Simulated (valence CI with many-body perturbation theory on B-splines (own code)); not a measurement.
# At72+: calculated level list

Method: valence CI with perturbative core correlation (CI+MBPT): three valence electrons over a frozen Dirac-Fock core [Ne], radial functions for each j: 11 s, 11 p, 10 d, 8 f, 5 g, 2 h, with the one-electron correlation potential Σ1 (screened to all orders), the two-electron term Σ2, the three-electron term Σ3, Breit, model QED; selected single and double excitations, second order for the rest, scaled by the run's own slope (own B-spline code, finite nucleus).

The last digits are not significant, and no measured levels were compared; by estimate large intervals hold to a few tenths of a per cent, small ones and those within an open d or f shell to about a per cent.

Levels 1 to 45 of 156, with energies above the lowest level, (3s^2 3p1/2) J=1/2. "Leading %" is the weight of the configuration and term that name the level; weights of strongly mixed levels are sums over their largest components and can fall short. In the jj column 3d3/2^4 stands for four electrons in 3d with j = 3/2. Lifetimes count E1, E2, E3, M1 and M2 decay at the calculated energies, and are blank where another channel may lead or the interval is too uncertain; long ones can be off by a factor of two.

| No. | Configuration | Term | J | E (eV) | Leading % | g | Lifetime | Second component | Leading jj |
| --- | --- | --- | --- | --- | --- | --- | --- | --- | --- |
| 1 | 3s2 3p | 2P° | 1/2 | 0.0 | 100 | 0.640 |  |  | 3s^2 3p1/2 (100 %) |
| 2 | 3s 3p2 | 4P | 1/2 | 211.5 | 49 | 2.053 | 17.2 ps | 32 % 3s 3p2 2S | 3s 3p1/2^2 (100 %) |
| 3 | 3s2 3p | 2P° | 3/2 | 711.0 | 99 | 1.315 | 259 ps |  | 3s^2 3p3/2 (99 %) |
| 4 | 3s 3p2 | 4P | 3/2 | 884.8 | 87 | 1.608 | 18.5 ps | 10 % 3s 3p2 2D | 3s 3p1/2 3p3/2 (99 %) |
| 5 | 3s 3p2 | 2D | 5/2 | 907.1 | 63 | 1.322 | 45.7 ps | 36 % 3s 3p2 4P | 3s 3p1/2 3p3/2 (99 %) |
| 6 | 3s 3p2 | 2D | 3/2 | 929.7 | 43 | 0.969 | 464 fs | 29 % 3s 3p2 2P | 3s 3p1/2 3p3/2 (76 %) |
| 7 | 3s 3p2 | 2P | 1/2 | 943.6 | 68 | 1.282 | 103 fs | 31 % 3s 3p2 4P | 3s 3p1/2 3p3/2 (99 %) |
| 8 | 3s2 3d | 2D | 3/2 | 992.7 | 75 | 0.831 | 76.7 fs | 15 % 3s 3p2 2D | 3s^2 3d3/2 (75 %) |
| 9 | 3s 3p 3d | 4F° | 3/2 | 1131.5 | 47 | 0.791 | 2.89 ps | 13 % 3p3 2P° | 3s 3p1/2 3d3/2 (72 %) |
| 10 | 3s2 3d | 2D | 5/2 | 1135.4 | 98 | 1.186 | 1.76 ps |  | 3s^2 3d5/2 (98 %) |
| 11 | 3s 3p 3d | 4F° | 3/2 | 1148.2 | 30 | 0.984 | 693 fs | 26 % 3p3 2P° | 3p1/2^2 3p3/2 (54 %) |
| 12 | 3s 3p 3d | 4F° | 5/2 | 1158.0 | 39 | 1.006 | 24.9 ps | 34 % 3s 3p 3d 2F° | 3s 3p1/2 3d3/2 (99 %) |
| 13 | 3s 3p 3d | 4D° | 1/2 | 1190.6 | 55 | 0.408 | 132 fs | 39 % 3s 3p 3d 2P° | 3s 3p1/2 3d3/2 (100 %) |
| 14 | 3s 3p 3d | 4D° | 3/2 | 1202.0 | 27 | 1.264 | 80.2 fs | 22 % 3s 3p 3d 2P° | 3s 3p1/2 3d3/2 (82 %) |
| 15 | 3s 3p 3d | 4P° | 5/2 | 1313.6 | 38 | 1.345 | 1.83 ps | 32 % 3s 3p 3d 4D° | 3s 3p1/2 3d5/2 (100 %) |
| 16 | 3s 3p 3d | 4F° | 7/2 | 1331.9 | 39 | 1.227 | 2.25 ps | 38 % 3s 3p 3d 2F° | 3s 3p1/2 3d5/2 (99 %) |
| 17 | 3s 3p 3d | 2F° | 5/2 | 1343.8 | 50 | 1.030 | 1.99 ps | 23 % 3s 3p 3d 2D° | 3s 3p1/2 3d5/2 (99 %) |
| 18 | 3s 3p 3d | 2P° | 3/2 | 1348.4 | 38 | 1.111 | 843 fs | 32 % 3s 3p 3d 2D° | 3s 3p1/2 3d5/2 (96 %) |
| 19 | 3p2 3d | 2D | 3/2 | 1391.8 | 42 | 0.774 | 4.74 ps | 33 % 3p2 3d 4F | 3p1/2^2 3d3/2 (99 %) |
| 20 | 3p2 3d | 2D | 5/2 | 1566.7 | 35 | 1.185 | 1.70 ps | 19 % 3p2 3d 4D | 3p1/2^2 3d5/2 (99 %) |
| 21 | 3s 3p2 | 4P | 5/2 | 1609.0 | 63 | 1.434 | 430 fs | 36 % 3s 3p2 2D | 3s 3p3/2^2 (99 %) |
| 22 | 3s 3p2 | 2S | 1/2 | 1654.2 | 67 | 1.939 | 143 fs | 19 % 3s 3p2 4P | 3s 3p3/2^2 (99 %) |
| 23 | 3s 3p2 | 2P | 3/2 | 1662.6 | 59 | 1.185 | 70.2 fs | 31 % 3s 3p2 2D | 3s 3p3/2^2 (99 %) |
| 24 | 3p3 | 2D° | 5/2 | 1836.7 | 59 | 1.182 | 265 fs | 16 % 3s 3p 3d 2D° | 3p1/2 3p3/2^2 (59 %) |
| 25 | 3p3 | 4S° | 3/2 | 1845.0 | 48 | 1.424 | 98.8 fs | 40 % 3p3 2D° | 3p1/2 3p3/2^2 (88 %) |
| 26 | 3p3 | 2P° | 1/2 | 1864.5 | 61 | 1.119 | 127 fs | 24 % 3s 3p 3d 4P° | 3p1/2 3p3/2^2 (61 %) |
| 27 | 3s 3p 3d | 4D° | 3/2 | 1869.5 | 42 | 1.259 | 120 fs | 31 % 3s 3p 3d 4P° | 3s 3p3/2 3d3/2 (94 %) |
| 28 | 3s 3p 3d | 4P° | 1/2 | 1872.4 | 58 | 1.699 | 163 fs | 20 % 3p3 2P° | 3s 3p3/2 3d3/2 (79 %) |
| 29 | 3s 3p 3d | 4D° | 5/2 | 1877.8 | 31 | 1.179 | 91.6 fs | 26 % 3p3 2D° | 3s 3p3/2 3d3/2 (72 %) |
| 30 | 3s 3p 3d | 2F° | 7/2 | 1877.8 | 43 | 1.205 | 185 fs | 42 % 3s 3p 3d 4F° | 3s 3p3/2 3d3/2 (98 %) |
| 31 | 3s 3p 3d | 2D° | 3/2 | 1913.4 | 58 | 0.990 | 64.3 fs | 18 % 3s 3p 3d 4P° | 3s 3p3/2 3d3/2 (92 %) |
| 32 | 3s 3p 3d | 2F° | 5/2 | 1926.6 | 61 | 0.973 | 55.4 fs | 12 % 3p3 2D° | 3s 3p3/2 3d3/2 (87 %) |
| 33 | 3s 3p 3d | 2P° | 1/2 | 1934.9 | 58 | 0.612 | 50.4 fs | 20 % 3s 3p 3d 4D° | 3s 3p3/2 3d3/2 (82 %) |
| 34 | 3s 3p 3d | 4F° | 9/2 | 2000.2 | 100 | 1.315 | 604 ps |  | 3s 3p3/2 3d5/2 (100 %) |
| 35 | 3s 3p 3d | 2D° | 5/2 | 2026.7 | 45 | 1.338 | 508 fs | 39 % 3s 3p 3d 4P° | 3s 3p3/2 3d5/2 (98 %) |
| 36 | 3s 3p 3d | 2F° | 7/2 | 2036.0 | 48 | 1.256 | 939 fs | 43 % 3s 3p 3d 4D° | 3s 3p3/2 3d5/2 (98 %) |
| 37 | 3s 3p 3d | 2D° | 3/2 | 2041.1 | 44 | 1.133 | 566 fs | 38 % 3s 3p 3d 2P° | 3s 3p3/2 3d5/2 (96 %) |
| 38 | 3s 3p 3d | 2F° | 7/2 | 2060.3 | 70 | 1.191 | 117 fs | 19 % 3s 3p 3d 4D° | 3s 3p3/2 3d5/2 (99 %) |
| 39 | 3s 3p 3d | 2P° | 1/2 | 2069.8 | 83 | 0.731 | 751 fs | 8 % 3s 3p 3d 4D° | 3s 3p3/2 3d5/2 (96 %) |
| 40 | 3p2 3d | 2F | 5/2 | 2069.9 | 47 | 0.944 | 271 fs | 35 % 3p2 3d 4F | 3p1/2 3p3/2 3d3/2 (90 %) |
| 41 | 3p2 3d | 4F | 3/2 | 2079.9 | 41 | 0.887 | 156 fs | 25 % 3p2 3d 4D | 3p1/2 3p3/2 3d3/2 (98 %) |
| 42 | 3p2 3d | 4D | 1/2 | 2083.4 | 80 | 0.169 | 138 fs | 16 % 3p2 3d 2P | 3p1/2 3p3/2 3d3/2 (100 %) |
| 43 | 3s 3p 3d | 2P° | 3/2 | 2083.5 | 74 | 1.294 | 105 fs | 9 % 3s 3p 3d 4P° | 3s 3p3/2 3d5/2 (99 %) |
| 44 | 3s 3p 3d | 2D° | 5/2 | 2085.8 | 62 | 1.112 | 108 fs | 22 % 3s 3p 3d 2F° | 3s 3p3/2 3d5/2 (97 %) |
| 45 | 3p2 3d | 2G | 7/2 | 2089.5 | 55 | 1.005 | 165 fs | 25 % 3p2 3d 2F | 3p1/2 3p3/2 3d3/2 (98 %) |

The ionisation energy to 3s2 1S_0 of the next ion comes out as 9498 eV (NIST: 9500 ± 70 eV (theoretical)). All 156 levels together are meant to be complete up to 4636.4 eV.

The run behind this took 67 s of wall time on one thread of Arm Neoverse V1. The host was shared with other jobs, which can slow a run.
